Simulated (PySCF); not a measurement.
Simulated outer-valence photoelectron spectrum of `C1C([SeH])C1`. The calculation used EOM-IP-CCSD/aug-cc-pVDZ in PySCF, restricted Hartree–Fock reference, frozen core, non-relativistic, gas phase, PBE0-D3(BJ)/def2-SVP geometry.

Each root has a Gaussian of 0.5 eV full width with its one-hole share as area; cross sections and vibrations are left out, and the highest printed point is 100.

```json
{"ionisation energy (eV)": "8.0", "intensity": "0"}
{"ionisation energy (eV)": "8.2", "intensity": "6"}
{"ionisation energy (eV)": "8.4", "intensity": "29"}
{"ionisation energy (eV)": "8.6", "intensity": "63"}
{"ionisation energy (eV)": "8.8", "intensity": "55"}
{"ionisation energy (eV)": "9.0", "intensity": "20"}
{"ionisation energy (eV)": "9.2", "intensity": "3"}
{"ionisation energy (eV)": "9.4", "intensity": "0"}
{"ionisation energy (eV)": "9.6", "intensity": "0"}
{"ionisation energy (eV)": "9.8", "intensity": "0"}
{"ionisation energy (eV)": "10.0", "intensity": "1"}
{"ionisation energy (eV)": "10.2", "intensity": "9"}
{"ionisation energy (eV)": "10.4", "intensity": "40"}
{"ionisation energy (eV)": "10.6", "intensity": "83"}
{"ionisation energy (eV)": "10.8", "intensity": "100"}
{"ionisation energy (eV)": "11.0", "intensity": "78"}
{"ionisation energy (eV)": "11.2", "intensity": "33"}
{"ionisation energy (eV)": "11.4", "intensity": "9"}
{"ionisation energy (eV)": "11.6", "intensity": "18"}
{"ionisation energy (eV)": "11.8", "intensity": "52"}
{"ionisation energy (eV)": "12.0", "intensity": "63"}
{"ionisation energy (eV)": "12.2", "intensity": "31"}
{"ionisation energy (eV)": "12.4", "intensity": "7"}
{"ionisation energy (eV)": "12.6", "intensity": "6"}
{"ionisation energy (eV)": "12.8", "intensity": "28"}
{"ionisation energy (eV)": "13.0", "intensity": "65"}
{"ionisation energy (eV)": "13.2", "intensity": "79"}
{"ionisation energy (eV)": "13.4", "intensity": "79"}
{"ionisation energy (eV)": "13.6", "intensity": "62"}
{"ionisation energy (eV)": "13.8", "intensity": "25"}
{"ionisation energy (eV)": "14.0", "intensity": "4"}
{"ionisation energy (eV)": "14.2", "intensity": "0"}
{"ionisation energy (eV)": "14.4", "intensity": "0"}
{"ionisation energy (eV)": "14.6", "intensity": "0"}
{"ionisation energy (eV)": "14.8", "intensity": "0"}
{"ionisation energy (eV)": "15.0", "intensity": "2"}
{"ionisation energy (eV)": "15.2", "intensity": "14"}
{"ionisation energy (eV)": "15.4", "intensity": "47"}
{"ionisation energy (eV)": "15.6", "intensity": "64"}
{"ionisation energy (eV)": "15.8", "intensity": "36"}
{"ionisation energy (eV)": "16.0", "intensity": "8"}
{"ionisation energy (eV)": "16.2", "intensity": "3"}
{"ionisation energy (eV)": "16.4", "intensity": "15"}
{"ionisation energy (eV)": "16.6", "intensity": "49"}
{"ionisation energy (eV)": "16.8", "intensity": "63"}
{"ionisation energy (eV)": "17.0", "intensity": "34"}
{"ionisation energy (eV)": "17.2", "intensity": "7"}
{"ionisation energy (eV)": "17.4", "intensity": "1"}
```

Problem. Where are the maxima, and how many lines lie under the curve?

Solution. 6 maxima, at 8.7, 10.8, 11.9, 13.2, 15.6 and 16.8 eV, from 8 lines. At this width some lines have no maximum of their own.

Problem. List the lines with their holes.

Solution. 
| E (eV) | leading hole (HF orbital) | area | Koopmans (eV) |
| --- | --- | --- | --- |
| 8.67 | HOMO | 0.96 | 9.10 |
| 10.63 | HOMO-1 | 0.96 | 11.34 |
| 10.94 | HOMO-2 | 0.96 | 11.72 |
| 11.94 | HOMO-3 | 0.95 | 12.87 |
| 13.08 | HOMO-4 | 0.95 | 14.06 |
| 13.50 | HOMO-5 | 0.95 | 14.42 |
| 15.57 | HOMO-6 | 0.94 | 16.95 |
| 16.76 | HOMO-7 | 0.93 | 18.30 |

The widest gap, 2.07 eV, lies between 13.50 and 15.57 eV. Only orbitals with −ε under 21 eV, eight at most, were ionised, so the high end of the curve may lack lines.

Conformer computed: `[SeH:1][CH:2]1[CH2:3][CH2:4]1`: H–Se1–C2–C3 142°.

One conformer stands for the species.

The PySCF run behind this (10 atoms in its input) needed 6.2 min of wall time on one thread of Arm Neoverse V1, with a peak memory of 2.9 GiB. The host was shared with other jobs.
